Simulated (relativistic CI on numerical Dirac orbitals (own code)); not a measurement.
## Line list: Electric-dipole lines, Cm¹⁵⁺

Method of calculation: Dirac-Coulomb-Breit CI, KLI orbitals optimised for each configuration, QED by a radiative potential, unscaled Slater integrals (own radial code, finite nucleus).

Configurations in the expansion (outside the closed core [Xe] 4f14): 5d¹⁰5f6s², 5d¹⁰6s²6p, 5d¹⁰5f6s6p, 5d¹⁰5f³, 5d¹⁰5f²6s, 5d¹⁰6s6p², 5d¹⁰5f6s6d, 5d¹⁰5f²6p, 5d¹⁰6s²6d, 5d¹⁰6s²5g, 5d⁹5f²6s², 5d¹⁰5f6s6f, 5d¹⁰6s²7s, 5d¹⁰5f²6d, 5d¹⁰5f6p6d, 5d¹⁰6s²7p, 5d¹⁰6s²6f, 5d¹⁰5f6s6g, 5d¹⁰6s6p6f, 5d¹⁰6s6d², 5d¹⁰5f²7s, 5d¹⁰5f6s7s, 5d¹⁰5f6p7s, 5d¹⁰5f²5g, 5d¹⁰6s²7d, 5d¹⁰5f6p², 5d¹⁰6p³, 5d¹⁰6p²6d, 5d¹⁰5g6p², 5d¹⁰6s6p6d, 5d¹⁰6p6d², 5d¹⁰5f6d², 5d¹⁰6d³, 5d¹⁰5g6d², 5d¹⁰6s6p7s, 5d¹⁰6p²7s, 5d¹⁰6p6d7s, 5d¹⁰6s5g6p, 5d¹⁰5g6p6d, 5d¹⁰5f5g², 5d¹⁰5g²6p, 5d¹⁰5g²6d, 5d¹⁰5g³, 5d¹⁰5f6f², 5d¹⁰6p6f², 5d¹⁰6d6f², 5d¹⁰5g6f². Double excitations out of closed p, d and f shells are left out; levels of such configurations are missing from the list, as are those of other unlisted configurations, and high levels can miss mixing partners. Some configurations lack a partner that the ground configuration has and come out too high, among them 5d⁹5f²6s², 5d¹⁰6s²7p, 5d¹⁰6s²6f, 5d¹⁰6s²7d, 5d¹⁰6s²7s.

```tsv
λ vac (nm)	Lower	Upper	A (s⁻¹)	E lower (cm⁻¹)	E upper (cm⁻¹)
11.753	5d¹⁰5f6s² ²F°5/2 [2]	5d¹⁰6s²5g ²G7/2 [256]	1.70e+11	40693	891534
11.953	5d¹⁰5f6s² ²F°7/2 [3]	5d¹⁰6s²5g ²G9/2 [257]	2.00e+11	56301	892939
18.821	5d¹⁰6s²6p ²P°1/2 [1]	5d¹⁰6s²6d ²D3/2 [74]	1.97e+11	0	531314
18.918	5d¹⁰5f6s6p ⁴D7/2 [10]	5d¹⁰5f6s6d ²D°5/2 [211]	9.39e+10	247957	776554
19.017	5d¹⁰5f6s6p ⁴G5/2 [6]	5d¹⁰5f6s6d ⁴G°5/2 [197]	7.83e+10	226435	752275
19.100	5d¹⁰5f6s6p ⁴G5/2 [6]	5d¹⁰5f6s6d ⁴H°7/2 [196]	9.88e+10	226435	749999
19.153	5d¹⁰6s6p² ⁴P1/2 [5]	5d¹⁰6s6p6d ⁴D°3/2 [192]	1.35e+11	216476	738585
19.161	5d¹⁰5f6s6p ⁴D7/2 [10]	5d¹⁰5f6s6d ⁴F°7/2 [206]	6.63e+10	247957	769840
19.203	5d¹⁰5f6s6p ⁴G7/2 [7]	5d¹⁰5f6s6d ⁴G°7/2 [202]	6.73e+10	240051	760816
19.332	5d¹⁰5f6s6p ⁴G7/2 [7]	5d¹⁰5f6s6d ⁴H°9/2 [200]	9.76e+10	240051	757322
19.431	5d¹⁰5f6s6p ⁴G9/2 [11]	5d¹⁰5f6s6d ⁴H°11/2 [208]	9.30e+10	258637	773286
19.587	5d¹⁰5f6s6p ⁴F5/2 [9]	5d¹⁰5f6s6d ⁴F°5/2 [201]	9.38e+10	247672	758223
19.677	5d¹⁰5f6s6p ⁴G9/2 [11]	5d¹⁰5f6s6d ⁴G°9/2 [204]	9.31e+10	258637	766847
22.940	5d¹⁰6s²6p ²P°3/2 [4]	5d¹⁰6s6p² ²P3/2 [127]	1.69e+11	180218	616136
23.392	5d¹⁰6s²6p ²P°1/2 [1]	5d¹⁰6s6p² ²P1/2 [48]	1.15e+11	0	427502
24.109	5d¹⁰5f6s6p ⁴D7/2 [10]	5d¹⁰5f6p² ⁴F°9/2 [140]	3.86e+10	247957	662744
24.297	5d¹⁰5f6s² ²F°7/2 [3]	5d¹⁰5f6s6p ²D5/2 [57]	5.00e+10	56301	467871
24.509	5d¹⁰5f6s² ²F°5/2 [2]	5d¹⁰5f6s6p ²G7/2 [53]	5.84e+10	40693	448711
24.577	5d¹⁰5f6s² ²F°7/2 [3]	5d¹⁰5f6s6p ²G9/2 [56]	6.32e+10	56301	463191
24.620	5d¹⁰5f6s6p ⁴G9/2 [11]	5d¹⁰5f6p² ²H°11/2 [142]	3.38e+10	258637	664816
24.646	5d¹⁰5f6s² ²F°5/2 [2]	5d¹⁰5f6s6p ²F5/2 [51]	4.17e+10	40693	446438
24.701	5d¹⁰5f6s6p ²G7/2 [53]	5d¹⁰5f6p² ²H°9/2 [245]	1.15e+11	448711	853547
24.739	5d¹⁰6s²6p ²P°3/2 [4]	5d¹⁰6s²6d ²D5/2 [113]	1.08e+11	180218	584445
24.834	5d¹⁰5f6s² ²F°7/2 [3]	5d¹⁰5f6s6p ²F7/2 [55]	5.42e+10	56301	458967
24.892	5d¹⁰5f6s6p ²G9/2 [56]	5d¹⁰5f6p² ²H°11/2 [249]	1.20e+11	463191	864927
25.005	5d¹⁰5f²6s ²I13/2 [32]	5d¹⁰5f²6p ²K°15/2 [187]	5.70e+10	327233	727148
25.269	5d¹⁰5f²6s ⁴H13/2 [21]	5d¹⁰5f²6p ⁴I°15/2 [162]	5.66e+10	300618	696360
25.286	5d¹⁰5f²6s ⁴H9/2 [15]	5d¹⁰5f²6p ⁴I°11/2 [148]	4.04e+10	281322	676794
25.321	5d¹⁰5f²6s ⁴H11/2 [18]	5d¹⁰5f²6p ⁴I°13/2 [153]	4.69e+10	291009	685936
26.880	5d¹⁰5f6s6p ⁴G11/2 [46]	5d¹⁰5f6s6d ⁴H°13/2 [226]	6.76e+10	423209	795229
```

Terms are leading LS components. Brackets give the number of a level in order of energy, since labels repeat. The list gives strong lines, with weight on those to low levels, without lines whose two gauges differ by over a factor of 2.5, among the lowest 400 of 2413 levels, so that lines to higher ones, which can be the strongest, are missing. Levels whose partners in the same complex of configurations lie outside the list can be far off, and so can their lines. Rates are taken at the computed energies, electric ones in the length gauge.

At this charge transitions that keep the count of f electrons are usually good to a few per cent. Levels and lines within the n = 5 or 6 shells can be off by up to 10 % or somewhat more, and those that change n by about 2 %, since core polarisation is missing. Levels that differ in their count of f electrons can be misplaced by several ten thousand cm⁻¹, since the correlation energy of f electrons is missing or only estimated; rates across such gaps can be off by orders of magnitude. The computed lowest level isn't the tabulated ground level, which NIST ASD gives as 5f 2F°5/2; for such ions that label comes from theory and may be the wrong one.

LS names give the leading component of a level, which can be under half, so a name can repeat, a term be missing and a line seem to break the LS rules.

Cost: the calculation behind this took 4.4 s on one thread of Intel Xeon 6975P-C (Granite Rapids). The host was shared with other jobs, which can slow a run.
